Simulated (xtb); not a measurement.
The xtb input, a single point on isopropylammonium with one more electron removed, set to an excited quartet (the ground state is a doublet), with thermally smeared occupations:
```
$ xtb mol.xyz --gfn 1 --chrg 2 --uhf 3 --json

# file mol.xyz
14

C     -0.39725636    -1.28515272     0.57940966
C      0.09548258     0.13341939     0.36938894
C     -0.99337004     1.06988112    -0.11711552
N      1.19105752     0.10155536    -0.67598328
H     -0.84469694    -1.68443903    -0.32777214
H      0.40505652    -1.94411756     0.90202263
H     -1.15853618    -1.29523998     1.35356128
H      0.54487941     0.51899422     1.28845147
H     -0.61198119     2.07383791    -0.28632852
H     -1.77502768     1.14029938     0.63322578
H     -1.44860097     0.70137169    -1.03339990
H      0.80054989    -0.25809640    -1.55779652
H      1.95847618    -0.51671124    -0.38424334
H      1.56334124     1.04432681    -0.84593620
```

Problem. Give the total energy at the level GFN1-xTB (xtb).

Solution. -13.3434 Eh

Problem. Predict the Mulliken charges in atom order from GFN1-xTB.

Solution. C1 0.04, C2 0.16, C3 0.04, N4 -0.18, H5 0.16, H6 0.21, H7 0.15, H8 0.20, H9 0.21, H10 0.15, H11 0.16, H12 0.19, H13 0.24, H14 0.24
